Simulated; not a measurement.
Reactions of CH6GeOSi, SMILES `O[SiH]1[CH2][GeH2]1`.

Program: an electronic-structure code. Geometries: PBE0-D4/def2-TZVP. ΔE: electronic, gas phase. CCSD(T)/CBS adds triple-zeta CCSD(T) − MP2 to the extrapolated MP2 energy (def2 sets, frozen cores). This one scheme is used for every species. For Ge outer-core shells are correlated without core-valence functions, which leaves a few kJ/mol of doubt a bond. Scalar relativity is left out up to krypton. One conformer a species, not always the lowest.

Question: Order these by ΔE at CCSD(T)/CBS, lowest first. (An estimate is asked.)
A. `O[SiH]1[CH2][GeH2]1` → `[SiH3][GeH]1[CH2][O]1`
B. `O[SiH]1[CH2][GeH2]1` → `O[CH]1[SiH2][GeH2]1`
C. `O[SiH]1[CH2][GeH2]1` + HCl → `Cl[SiH]1[CH2][GeH2]1` + H₂O
D. `O[SiH]1[CH2][GeH2]1` + `FCCF` → `[CH2]1[SiH2][GeH2]1` + `OC(F)CF`
E. `O[SiH]1[CH2][GeH2]1` → `[SiH3][CH]1[O][GeH2]1`

Answer: C (-11.7 kJ/mol), D (+121.3 kJ/mol), A (+146.6 kJ/mol), E (+172.5 kJ/mol), B (+204.1 kJ/mol).

Largest T1 diagnostic: 0.015, for `[SiH3][GeH]1[CH2][O]1`.

Wall-clock times of runs on species here: PBE0-D4/def2-TZVP vibrational analysis (6 runs), 0.8 s to 2.2 min each. They ran on 2 to 4 threads of Arm Neoverse V1 or Arm Neoverse V2 (where recorded). Some shared hosts; development build.
